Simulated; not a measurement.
Values are calculated unless marked as measured or tabulated.
Species: Nd II. Configuration: [Kr] 4d10 4f4 5s2 5p5 6s1 6p1 (not the ground configuration).

Code: a radial shooting solver on a logarithmic mesh with Libxc functionals. Model: scalar-relativistic Kohn-Sham, r2SCAN, spin-polarised, spherical densities, finite nucleus; open shells are filled with parallel spins first (spin-orbit coupling, left out, can overturn this in heavy ions); meta-GGA in the generalised Kohn-Sham scheme; Fermi nuclear charge, rms radius 4.9123 fm.

Energy parts (eV):
total: -261871.48
kinetic: 278703.00
electron-nucleus: -635336.56
Hartree: 100814.90
exchange-correlation: -6052.82

Orbitals (lengths in bohr, moments of r in powers of bohr; <r^-3> diverges for s and p1/2; r(max) is where P^2 peaks):
orbital  occ.  eigenvalue (eV)  <r^-3>   <1/r>   r(max)
1s up       1        -43479.31       -   66.04  0.01510
1s down     1        -43479.18       -   66.04  0.01510
2s up       1        -7062.049       -   15.27  0.08545
2s down     1        -7062.047       -   15.27  0.08545
2p up       3        -6311.055    9019   14.39  0.06893
2p down     3        -6310.988    9019   14.39  0.06893
3s up       1        -1548.960       -   5.577   0.2434
3s down     1        -1547.534       -   5.581   0.2434
3p up       3        -1310.788    1842   5.263   0.2385
3p down     3        -1309.335    1845   5.267   0.2384
3d up       5        -980.4212   250.3   4.986   0.1963
3d down     5        -979.2537   250.8   4.990   0.1962
4s up       1        -322.1235       -   2.320   0.5655
4s down     1        -318.0915       -   2.320   0.5653
4p up       3        -243.7661   395.8   2.138   0.5902
4p down     3        -239.6604   396.0   2.139   0.5898
4d up       5        -132.0098   44.51   1.868   0.6192
4d down     5        -127.7318   44.61   1.870   0.6186
4f up       4         -14.2660   5.099   1.286   0.6618
4f down     0          -9.9525   5.011   1.269   0.6619
5s up       1         -54.2416       -  0.9099    1.313
5s down     1         -50.6550       -  0.8895    1.328
5p up       3         -34.6585   57.69  0.7817    1.475
5p down     2         -31.6934   53.67  0.7618    1.496
6s up       1         -10.8989       -  0.3329    3.392
6p up       1          -7.2189   7.024  0.2793    4.042

The highest occupied level is 6p up at -7.219 eV. The configuration is held as typed, so some empty levels lie below it. The spin density at the nucleus is 31.39 e/bohr^3 (1s -0.48, 2s 0.24, 3s -6.58, 4s 0.23, 5s 11.31, 6s 26.68). Summed over all electrons, <r^2> = 75.34 bohr^2, which gives a Langevin (diamagnetic) susceptibility term of -59.7 x 10^-6 cm^3/mol.

Run time: the calculation behind this took 0.24 s (wall time) on one thread (processor not recorded).
